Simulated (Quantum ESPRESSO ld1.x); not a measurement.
The berkelium ion Bk+, configuration [Rn] 5f9 7s1. Method: Dirac Kohn-Sham, PBEsol, spin-unpolarised, spherical densities, point nucleus; open shells are shared between the two j in proportion to 2j + 1; computed with ld1.x of Quantum ESPRESSO 7.5.

X-ray form factor f0, the Fourier transform of the density (f0(0) = 96):

| sin(theta)/lambda (1/angstrom) | f0 (electrons) |
|---|---|
| 0.05 | 94.753 |
| 0.1 | 91.499 |
| 0.15 | 87.158 |
| 0.2 | 82.406 |
| 0.25 | 77.632 |
| 0.3 | 73.069 |
| 0.4 | 65.006 |
| 0.5 | 58.407 |
| 0.6 | 52.955 |
| 0.8 | 44.373 |
| 1 | 37.897 |
| 1.25 | 31.652 |
| 1.5 | 26.636 |
| 2 | 19.331 |

The run behind this took 2.4 s of wall time on one thread (processor not recorded).
